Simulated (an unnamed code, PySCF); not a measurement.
System: CH₂N (charge 0, doublet). 
Structure (B3LYP-D3(BJ)/def2-TZVP (unnamed code) minimum search):
```
C
N 1 1.2376
H 1 1.0983 2 121.58
H 1 1.0983 3 116.84 2 -180.00
```
Charge 0, spin multiplicity 2.

Wanted: vertical ionisation energy (to the singlet state of charge +1; each state is the SCF solution reached for its spin; the UHF <S^2> is 0.93 for the doublet (pure: 0.75); for the singlet the Hartree-Fock reference is unstable and T1 is 0.039), in eV. Frozen core in correlated methods unless marked; unrestricted references for open shells; no spin-orbit coupling. No relativistic terms. CBS(X,Y): correlation extrapolated as X^-3; Hartree-Fock from the larger set. [CCSD(T)-MP2]/basis is that difference in the basis named.

```csv
level,program,vertical ionisation energy (eV)
HF/def2-TZVPPD,unnamed code,10.33
PBE0/def2-TZVPD,unnamed code,10.74
CAM-B3LYP/def2-TZVPD,unnamed code,10.78
wB97M-V/def2-TZVPD,unnamed code,10.48
wB97X-V/def2-TZVPD,unnamed code,10.61
B2PLYP/def2-TZVPD,unnamed code,10.61
MP2/def2-SVPD,unnamed code,10.46
"MP2/CBS(def2-TZVPPD,def2-QZVPPD)",unnamed code,10.56
RI-MP2/def2-TZVPPD,unnamed code,10.51
"RI-MP2/CBS(aug-cc-pVTZ,aug-cc-pVQZ)",unnamed code,10.56
CCSD/def2-QZVPPD,unnamed code,10.58
"CCSD/CBS(def2-TZVPPD,def2-QZVPPD)",unnamed code,10.61
"RI-MP2/CBS(aug-cc-pVTZ,aug-cc-pVQZ)+[CCSD(T)-MP2]/aug-cc-pVDZ",unnamed code,10.54
"RI-MP2/CBS(def2-TZVPPD,def2-QZVPPD)+[CCSD(T)-MP2]/def2-SVPD",unnamed code,10.54
"CCSD(T)/CBS(def2-TZVPPD,def2-QZVPPD)",unnamed code,10.58
```

For comparison, minus the highest occupied orbital energy (PySCF): 6.22 eV at BP86/def2-TZVPD, 6.37 eV at M06-L/def2-TZVPD, 7.02 eV at TPSSh/def2-TZVPD.
